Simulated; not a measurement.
Consider the substitution at a C–C bond: `CC(F)CF` + `N[SiH2][SiH3]` → `FCN[SiH2][SiH3]` + `CCF`.

Isolated molecules relaxed with PBE0-D4/def2-TZVP; ΔE leaves out vibrations. CCSD(T)/CBS is the MP2 limit (def2-TZVPP, def2-QZVPP) plus CCSD(T) − MP2 in def2-TZVPP, frozen cores. This one scheme is used for every species. Functionals use def2-TZVPP. One conformer a species, not always the lowest.

```
        level  ΔE (kJ/mol)
       PBE-D4          5.4
HF/def2-QZVPP         12.7
```

(1) What does CCSD(T)/CBS give? (An estimate is asked.)

Largest T1 diagnostic among the species: 0.012.

Answers

(1) The program gave: +14.0 kJ/mol. The listed levels differ from it by -8.6, -1.3 kJ/mol.

From PBE to PBE0 (25 % exact exchange), in def2-TZVPP and without D4, ΔE moves by +3.6 kJ/mol.

CCSD(T)/CBS has its own doubt, a few kJ/mol and more with outer-core shells, so smaller differences from it don't rank the levels.

Wall times of runs on species here: PBE0-D4/def2-TZVP vibrational analysis (2 runs), 30 to 93 s each. They ran on 2 to 4 threads (processor not recorded). Development build of the program.
